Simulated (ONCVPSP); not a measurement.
LDA (Perdew-Wang 92) ONCV dataset for polonium (Po), scalar-relativistic all-electron reference.

```json
{"Element": "polonium (Po)", "Generator": "ONCVPSP 4.0.1", "Type": "optimised norm-conserving Vanderbilt (ONCV)", "Functional": "LDA (Perdew-Wang 92)", "Relativity": "scalar-relativistic", "Frozen core": "[Kr] 4d10 4f14", "Valence charge": "24", "Reference configuration": "5s2 5p6 5d10 6s2 6p2.5 (charge +1.5)", "Partial waves": "5s+6s: rc 1.45 bohr, ncon 5, nbas 10, qcut 4.5 1/bohr, 2 projectors; 5p+6p: rc 1.55 bohr, ncon 3, nbas 8, qcut 4.5 1/bohr, 3 projectors, debl 2.2 Ha; 5d: rc 1.70 bohr, ncon 3, nbas 8, qcut 7.2 1/bohr, 3 projectors, debl 3.4 Ha", "Local potential": "polynomial inside 1.10 bohr (lpopt 5, dvloc0 6 Ha)", "Core correction": "none"}
```

All-electron outer shells of the reference configuration (LDA (PZ), scalar-relativistic, ld1.x):

| shell | level (eV) | outermost node (bohr) | outermost maximum (bohr) |
| --- | --- | --- | --- |
| 4d | -472.21 | 0.18 | 0.38 |
| 4f | -186.93 | – | 0.34 |
| 5s | -185.53 | 0.43 | 0.76 |
| 5p | -119.66 | 0.47 | 0.83 |
| 5d | -46.64 | 0.50 | 0.99 |
| 6s | -29.73 | 0.95 | 1.77 |
| 6p | -17.26 | 1.10 | 2.19 |

Q: Does the generator finish with these settings?

A: Yes, a potential is produced and its reference levels are reproduced.

Q: Does the potential have ghost states?

A: No bound ghost flagged; no localised positive-energy state flagged.

Q: Tests: 5s2 5p6 5d10 6s2 6p4; 5s2 5p6 5d10 6s2 6p3; 5s2 5p6 5d10 6s2 6p2; 5s1 5p6 5d10 6s2 6p4. Which has the largest error in its energy relative to the reference configuration, and how large is it?

A: 5s1 5p6 5d10 6s2 6p4, with -868 meV (all-electron minus pseudo) on +163.48 eV.

Run time: the ONCVPSP run behind this took 6.8 s (wall time) on one thread (processor not recorded).
